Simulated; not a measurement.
Reactions of `C=CB(N)[SiH2]F`.

Program: an electronic-structure code. Geometries: PBE0-D4/def2-TZVP. ΔE: electronic, gas phase. CCSD(T)/CBS is the MP2 limit (def2-TZVPP, def2-QZVPP) plus CCSD(T) − MP2 in def2-TZVPP, frozen cores. DFT in def2-TZVPP. B3LYP here is the variant with VWN-RPA as its local correlation; programs differ in this. One conformer a species, not always the lowest.

| reaction | CCSD(T)/CBS(def2) (eV) |
| --- | --- |
| `C=CB(N)[SiH2]F` + `BC(F)[SiH3]` → `BC(F)[SiH2]F` + `C=CB(N)[SiH3]` | ? |
| `C=CB(N)[SiH2]F` + `C#CO[SiH3]` → `C#CO[SiH2]F` + `C=CB(N)[SiH3]` | -0.23 |
| `C=CB(N)[SiH2]F` + `N[Si](N)(O)O` → `NB(O)[SiH2]F` + `C=C[Si](N)(N)O` | 0.10 |
| `C=CB(N)[SiH2]F` + `C=CC(C)Cl` → `C=CB(N)[SiH3]` + `C=CC(C)(F)Cl` | 1.97 |

Question: Fill in the missing values. (Estimate.)

Answer: Computed: `C=CB(N)[SiH2]F` + `BC(F)[SiH3]` → `BC(F)[SiH2]F` + `C=CB(N)[SiH3]`: -0.09 eV.

Largest T1 diagnostic: 0.013, for `C=CB(N)[SiH3]`.

Wall-clock times of runs on species here: PBE0-D4/def2-TZVP vibrational analysis (6 runs), 58 s to 4.3 min each. They ran on 2 to 4 threads of various Arm Neoverse and Intel Xeon processors (where recorded). Some shared hosts; development build.
